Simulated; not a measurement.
Total energies of SiHMe2(N(SiMe3)2) (C8H25NSi3) from the program at PBE0-D4/def2-TZVP, gas phase (1 Eh = 27.2114 eV = 2625.5 kJ/mol). The reference geometry is relaxed at r2SCAN-D4/def2-SVP.

Cartesian coordinates in Å:
```
Si 1.6882 -0.0463 1.0136
H 1.4605 -0.5780 2.3933
C 2.9293 -1.1673 0.1522
H 3.8904 -1.1814 0.6927
H 3.1322 -0.8431 -0.8815
H 2.5487 -2.2005 0.1072
C 2.4237 1.6711 1.2494
H 2.9121 2.0676 0.3479
H 3.1855 1.6223 2.0459
H 1.6530 2.3912 1.5690
N 0.1246 -0.0710 0.1955
Si -1.2670 -0.7639 1.0555
C -2.5335 -1.4916 -0.1385
C -0.7744 -2.2040 2.1675
C -2.0831 0.5663 2.1076
Si -0.0910 0.6260 -1.4187
C 1.3892 1.6697 -1.9414
C -1.5688 1.7963 -1.4496
C -0.2828 -0.7201 -2.7214
H -2.1221 -2.3741 -0.6554
H -2.9126 -0.7973 -0.9024
H -3.4006 -1.8341 0.4516
H -0.1045 -2.9088 1.6475
H -1.6856 -2.7600 2.4471
H -0.2771 -1.8897 3.0966
H -2.4578 1.3977 1.4890
H -2.9320 0.1647 2.6862
H -1.3586 0.9866 2.8253
H 1.4918 2.5816 -1.3336
H 1.2212 1.9884 -2.9844
H 2.3499 1.1314 -1.9199
H -1.4054 2.6304 -0.7469
H -1.6859 2.2290 -2.4575
H -2.5237 1.3193 -1.1827
H -0.3343 -0.2782 -3.7310
H -1.1858 -1.3312 -2.5775
H 0.5862 -1.3990 -2.6979
```

```tsv
state	geometry	energy (Eh)
charge 0 singlet	reference	-1242.69354
charge 1 doublet	reference	-1242.39045
charge 1 doublet	relaxed at r2SCAN-D4/def2-SVP	-1242.40337
free Si atom (triplet)	–	-289.24943
free H atom (doublet)	–	-0.50104
free C atom (triplet)	–	-37.80537
free N atom (quartet)	–	-54.54382
```

Single mean-field runs in def2-TZVP are fitted with def2-universal-jkfit.

Question: Work out the vertical ionisation energy to the doublet.

Answer: E(charge 1 doublet) − E(charge 0 singlet) = -1242.39045 − (-1242.69354) = 0.30309 Eh = 8.25 eV. For comparison, −ε of the highest occupied level is 6.82 eV at this level, 1.43 eV less.

Question: How much does the charge 1 doublet relax, and what is the adiabatic ionisation energy?

Answer: Relaxation: -1242.39045 − (-1242.40337) = 0.01292 Eh = 0.35 eV. Adiabatic ionisation energy: 0.29017 Eh = 7.90 eV, without zero-point energy. 

Question: What is the binding energy per atom against free atoms?

Answer: Atoms: 3 × (-289.24943) + 25 × (-0.50104) + 8 × (-37.80537) + 1 × (-54.54382) = -1237.26107 Eh. Binding: -1237.26107 − (-1242.69354) = 5.43247 Eh = 147.83 eV, or 4.00 eV for each of 37 atoms (no zero-point energy, no counterpoise term).

Time and hardware: 3 timed runs behind this (PBE0-D4/def2-TZVP single point; inputs of 37 atoms) needed 3.3 to 7.5 s of wall time each, on one NVIDIA H100 GPU, with 2 threads of AMD EPYC 7R13. Launch command: `dft run in.yaml --threads 2 --pin off --events-out ev --progress --plain --max-ram 31744MiB --backend cuda --devices 0, --max-vram 18GiB`. The hosts and some GPUs were shared, and the program was a development build.
